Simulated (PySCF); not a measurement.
PySCF was given this input:
```python
from pyscf import gto, scf, dft, solvent

mol = gto.M(
    atom='''
C    -0.01109338   -0.01005188    0.65819826
Cl    0.00076126    1.66832402   -0.05198398
Cl    1.44532711   -0.83228868   -0.06582593
Cl   -1.44217306   -0.83248762   -0.11449536
''',
    basis='6-31g*',
    charge=-1,
    verbose=4,
)

mf = dft.RKS(mol)
mf.xc = 'b3lyp'
mf = mf.PCM()
mf.with_solvent.method = 'IEF-PCM'
mf.with_solvent.eps = 4.7113
mf.kernel()
mf.analyze()
```

Question: Give the total energy at the level B3LYP/6-31G*, IEF-PCM(chloroform) (PySCF).

Answer: -1418.737679 Ha

Question: Predict the HOMO-LUMO gap from B3LYP/6-31G*, IEF-PCM(chloroform).

Answer: 4.76 eV

Question: Predict the number of basis functions from B3LYP/6-31G*, IEF-PCM(chloroform).

Answer: 68

Question: Predict the nuclear repulsion energy from B3LYP/6-31G*, IEF-PCM(chloroform).

Answer: 247.7184 Eh

Question: Estimate the HOMO energy that B3LYP/6-31G*, IEF-PCM(chloroform) returns for this input.

Answer: -3.61 eV
